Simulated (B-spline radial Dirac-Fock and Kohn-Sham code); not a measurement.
The L3-M23M23 Auger spectrum of Pa

System: the free protactinium atom, [Rn] 5f3 6d1 7s1 (not the ground configuration).

Input of the calculation (task.json; shells as n, l, electrons):

```json
{"items": [{
  "Z": 91,
  "q": 0,
  "cfg": [[1, 0, 2], [2, 0, 2], [2, 1, 6], [3, 0, 2], [3, 1, 6], [3, 2, 10], [4, 0, 2], [4, 1, 6], [4, 2, 10], [4, 3, 14], [5, 0, 2], [5, 1, 6], [5, 2, 10], [5, 3, 3], [6, 0, 2], [6, 1, 6], [6, 2, 1], [7, 0, 1]],
  "A": 231,
  "rrms": 5.6995,
  "do": ["binding", "quiet", "double"]
}]}
```

Run with: `python xray_run.py task.json out`

Level of theory: Dirac-Fock ΔSCF + Breit + QED; an atomic code on a B-spline grid. The two-hole levels come from diagonalising the Coulomb interaction among the jj configurations; intensities are independent-particle Coulomb rates. Kinetic energies are from the vacuum level. Correlation and solid-state effects are left out. Open outer shells are spectators and are not coupled to the holes.

| kinetic energy (eV) | J | leading jj holes (weight) | leading LS term (weight) | intensity (%) |
| --- | --- | --- | --- | --- |
| 6610.5 | 0 | M2M2 (1.00) | ³P0 (0.65) | 0.0 |
| 7452.8 | 2 | M2M3 (1.00) | ¹D2 (0.68) | 32.7 |
| 7465.1 | 1 | M2M3 (1.00) | ³P1 (1.00) | 14.4 |
| 8270.8 | 0 | M3M3 (1.00) | ¹S0 (0.65) | 12.5 |
| 8295.1 | 2 | M3M3 (1.00) | ³P2 (0.68) | 40.4 |

The strongest line, by its leading LS label ³P2, lies at 8295.1 eV. The mean weight of the leading component is 1.00 in jj and 0.73 in LS coupling, so jj labels describe these levels better.
